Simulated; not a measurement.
Np49+, configuration [Kr] 4d8. Method: Dirac Kohn-Sham, exchange-only PBE, spin-unpolarised, spherical densities, finite nucleus; open shells fill j = l - 1/2 first; Fermi nuclear charge, rms radius 5.7436 fm; computed with a radial shooting solver on a logarithmic mesh with Libxc functionals.

Unscreened Slater integrals over Kohn-Sham orbitals (eV). Large and small components are both included.

integral          value
F0(4d5/2,4d5/2)  78.013
F2(4d5/2,4d5/2)  39.586
F4(4d5/2,4d5/2)  26.967
F0(4d5/2,4d3/2)  78.964
F2(4d5/2,4d3/2)  39.947
G2(4d5/2,4d3/2)  39.590
G4(4d5/2,4d3/2)  26.985
F0(4d5/2,4p3/2)  77.275
F2(4d5/2,4p3/2)  39.287
G1(4d5/2,4p3/2)  48.203
G3(4d5/2,4p3/2)  31.040
F0(4d5/2,4p1/2)  80.799
G3(4d5/2,4p1/2)  32.487
F0(4d3/2,4d3/2)  79.969
F2(4d3/2,4d3/2)  40.404
F0(4d3/2,4p3/2)  78.181
F2(4d3/2,4p3/2)  39.532
G1(4d3/2,4p3/2)  47.636
G3(4d3/2,4p3/2)  30.801
F0(4d3/2,4p1/2)  81.893
G1(4d3/2,4p1/2)  52.426
F0(4p3/2,4p3/2)  76.816
F2(4p3/2,4p3/2)  39.694
F0(4p3/2,4p1/2)  80.158
G2(4p3/2,4p1/2)  39.022
F0(4p1/2,4p1/2)  84.259

Timing: the calculation behind this took 0.09 s of wall time on one thread (processor not recorded).
